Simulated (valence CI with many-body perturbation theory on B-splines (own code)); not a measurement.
Th⁵⁰⁺: magnetic and hyperfine properties of the levels

Computed by relativistic CI+MBPT: four valence electrons over a frozen Dirac-Fock core [Kr], a basis of 7 s, 7 p, 8 d, 6 f, 4 g, 1 h functions for each j, with the one-electron correlation potential Σ1 (screened to all orders), the two-electron term Σ2, the three-electron term Σ3, Breit, model QED; selected single and double excitations, second order for the rest, scaled by the run's own slope (own B-spline code, finite nucleus).

The last digits are not significant, and no measured levels were compared; by estimate large intervals hold to a few tenths of a per cent, small ones and those within an open d or f shell to about a per cent. Excitations out of the core, of the other parity, are not computed and may begin above about 177 eV (a cautious bound); beyond it only levels of the ground parity were kept, without lifetimes.

A/g_I is the dipole constant over the nuclear g factor μ/I (μ in nuclear magnetons, uniformly magnetised nucleus), B/Q the quadrupole constant per barn. Both hold the static response of the core; the bare values leave it out. Large factors of s and p1/2 electrons are usually good to 5 to 10 %; those of open d and f shells near neutrality can be off by tens of per cent, and small factors of p3/2, d and f electrons come from cancelling terms and can be off by a factor of two or in sign, in half-filled shells by more. B is blank for J = 1/2, where it vanishes, and for nearly pure S terms. Energies count from the lowest level. Levels with J = 0 are left out.

Levels are named by their leading jj configuration (3d3/2^4 stands for four electrons in 3d with j = 3/2), which in mixed levels can hold well under half, so a name can repeat and another be missing. Letters in brackets count levels of one name in rising energy.

| Level | E (cm⁻¹) | g | A/g_I (MHz) | A/g_I bare | B/Q (MHz/b) | B/Q bare |
| --- | --- | --- | --- | --- | --- | --- |
| (4d3/2^3 4d5/2) J=1 | 379320 | 1.494 | -6830 | -4740 | 10600 | 10100 |
| (4d3/2^3 4d5/2) J=4 | 432460 | 1.056 | 36400 | 36300 | 1890 | 1440 |
| (4d3/2^3 4d5/2) J=2 | 444860 | 1.182 | 24500 | 25000 | 40000 | 38800 |
| (4d3/2^3 4d5/2) J=3 | 457380 | 1.100 | 32800 | 32900 | 32000 | 30900 |
| (4d3/2^2 4d5/2^2) J=2 [a] | 794770 | 1.325 | 5940 | 7170 | 19900 | 19200 |
| (4d3/2^2 4d5/2^2) J=4 [a] | 810690 | 1.138 | 28600 | 29000 | -16100 | -15800 |
| (4d3/2^2 4d5/2^2) J=3 [a] | 816030 | 1.191 | 21900 | 22500 | 5880 | 5640 |
| (4d3/2^2 4d5/2^2) J=5 | 834370 | 1.083 | 32600 | 32600 | 30500 | 29400 |
| (4d3/2^2 4d5/2^2) J=6 | 849620 | 1.067 | 34900 | 34900 | 39100 | 37600 |
| (4d3/2^2 4d5/2^2) J=1 | 853400 | 1.042 | 39900 | 39800 | 6670 | 6390 |
| (4d3/2^2 4d5/2^2) J=3 [b] | 864980 | 1.050 | 38000 | 38000 | 6490 | 6270 |
| (4d3/2^2 4d5/2^2) J=4 [b] | 871080 | 1.033 | 37500 | 37300 | -7340 | -6940 |
| (4d3/2^2 4d5/2^2) J=2 [b] | 876570 | 1.069 | 34500 | 34500 | 18700 | 18100 |
| (4d3/2^2 4d5/2^2) J=2 [c] | 928350 | 0.966 | 46200 | 45700 | -6300 | -6170 |
| (4d3/2^2 4d5/2^2) J=4 [c] | 948530 | 1.174 | 25000 | 25500 | 57800 | 55800 |
| (4d3/2^2 4d5/2^2) J=2 [d] | 1001300 | 1.092 | 34100 | 34200 | -24500 | -23600 |
| (4d3/2 4d5/2^3) J=4 [a] | 1227300 | 1.179 | 22700 | 23200 | -36300 | -35200 |
| (4d3/2 4d5/2^3) J=3 [a] | 1231200 | 1.224 | 16100 | 16800 | 4830 | 4810 |
| (4d3/2 4d5/2^3) J=1 [a] | 1251900 | 1.049 | 30200 | 30100 | 14400 | 13700 |
| (4d3/2 4d5/2^3) J=5 | 1260900 | 1.136 | 27900 | 28200 | -23000 | -22300 |
| (4d3/2 4d5/2^3) J=6 | 1265100 | 1.085 | 32100 | 32100 | 46300 | 45000 |
| (4d3/2 4d5/2^3) J=2 [a] | 1291800 | 1.057 | 36800 | 36800 | 28400 | 27300 |
| (4d3/2 4d5/2^3) J=3 [b] | 1300400 | 1.086 | 32400 | 32500 | 6630 | 6650 |
| (4d3/2 4d5/2^3) J=1 [b] | 1358500 | 1.389 | 5850 | 7420 | -25500 | -24500 |
| (4d3/2 4d5/2^3) J=3 [c] | 1360400 | 1.057 | 35300 | 35300 | 48300 | 46600 |
| (4d3/2 4d5/2^3) J=4 [b] | 1364400 | 1.052 | 35600 | 35600 | 45200 | 43900 |
| (4d3/2 4d5/2^3) J=2 [b] | 1376300 | 1.117 | 30000 | 30200 | -63400 | -61200 |
| (4d5/2^4) J=4 | 1686400 | 1.171 | 22700 | 23200 | -40400 | -38900 |
| (4d5/2^4) J=2 | 1723900 | 1.137 | 23500 | 23800 | 30000 | 29000 |

(1) Take the isotope of mass number 229, with I = 5/2, μ = 0.46 μN and Q = 3.11 b. What is the hyperfine structure of (4d3/2^3 4d5/2) J=1?

Answers

(1) From the table A = -1260 MHz, B = 32900 MHz. Shifts from the centre of gravity in MHz: F = 3/2: 27400, F = 5/2: -25100, F = 7/2: 5080.

Cost: the run behind this took 74 s (wall time) on one thread of Intel Xeon at 2.3 GHz. The host was shared with other jobs, which can slow a run.
